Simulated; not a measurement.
Stretching the Si2–N1 bond in H5NSi (SMILES N[SiH3]) (multiplicity 1 held, fragments rigid). Energies count from the point at 1.724 Å.
Geometry at that point (charge 0, multiplicity 1):
```xyz
7

N      1.140    -0.079    -0.110
Si    -0.573     0.047     0.030
H      1.737     0.601     0.333
H      1.582    -0.985    -0.128
H     -1.141    -0.286     1.366
H     -0.952     1.446    -0.273
H     -1.179    -0.882    -0.951
```

```tsv
level	energy at R = 5.516 Å (kcal/mol)	cost
R-HF/cc-pV(D+d)Z	205.31	-
U-HF/cc-pV(D+d)Z	75.67	-
R-MP2/cc-pV(D+d)Z	88.59	-
U-MP2/cc-pV(D+d)Z	104.15	-
R-SCS-MP2/cc-pV(D+d)Z	69.26	-
U-SCS-MP2/cc-pV(D+d)Z	102.25	-
R-CCSD/cc-pV(D+d)Z	118.50	-
U-CCSD/cc-pV(D+d)Z	97.28	-
R-CCSD(T)/cc-pV(D+d)Z	86.44	-
U-CCSD(T)/cc-pV(D+d)Z	98.60	-
R-CCSDT/cc-pV(D+d)Z	99.25	-
R-CCSDT(Q)/cc-pV(D+d)Z	97.85	-
CASSCF(2,2)/cc-pV(D+d)Z	87.94	-
SC-NEVPT2 on CASSCF(2,2)/cc-pV(D+d)Z	102.54	×1
FIC-NEVPT4(SD) on CASSCF(2,2)/cc-pV(D+d)Z	97.64	×1
FIC-MRCISD on CASSCF(2,2)/cc-pV(D+d)Z	97.40	-
FIC-MRCISD+Q on CASSCF(2,2)/cc-pV(D+d)Z	97.86	×1
```

The rows run from 69.26 (R-SCS-MP2/cc-pV(D+d)Z) to 205.31 kcal/mol (R-HF/cc-pV(D+d)Z). In cc-pV(D+d)Z the value moves R-HF 205.31, R-MP2 88.59, R-CCSD 118.50, R-CCSD(T) 86.44, a shift of -118.86 from R-HF to R-CCSD(T). At this distance the bond is broken and coupled cluster on a closed-shell reference fails at these levels: R-CCSD ends too high and R-CCSD(T) too low, so neither is the bond's true energy (U-CCSD(T) gives 98.60 and FIC-MRCISD+Q 97.86 kcal/mol).

Restricted levels (R-, RO-) in cc, def2 and unpolarised 6-31G sets keep to the state of the molecule at rest. Unrestricted levels (U-) break spin symmetry where that is lower. Active spaces are followed from a long bond inwards. Levels need not reach the same state.

Frozen-core correlation.

Doubts at one or more of the structures used: a restricted determinant that unrestricted orbitals would lower (R-HF/cc-pV(D+d)Z, R-MP2/cc-pV(D+d)Z, R-SCS-MP2/cc-pV(D+d)Z, R-CCSD/cc-pV(D+d)Z, R-CCSD(T)/cc-pV(D+d)Z, R-CCSDT/cc-pV(D+d)Z, R-CCSDT(Q)/cc-pV(D+d)Z); a spin-contaminated determinant (U-HF/cc-pV(D+d)Z, U-MP2/cc-pV(D+d)Z, U-SCS-MP2/cc-pV(D+d)Z, U-CCSD/cc-pV(D+d)Z, U-CCSD(T)/cc-pV(D+d)Z); other coupled-cluster roots lie near (R-CCSD/cc-pV(D+d)Z, R-CCSD(T)/cc-pV(D+d)Z, R-CCSDT/cc-pV(D+d)Z, R-CCSDT(Q)/cc-pV(D+d)Z).

Codes used: the program. Each number belongs to the level named beside it.

Costs are rough ratios of core time to FIC-NEVPT4(SD) on CASSCF(2,2)/cc-pV(D+d)Z (about 3.0 s over the structures, on one shared machine); a dash marks a level with no comparable run of its own.
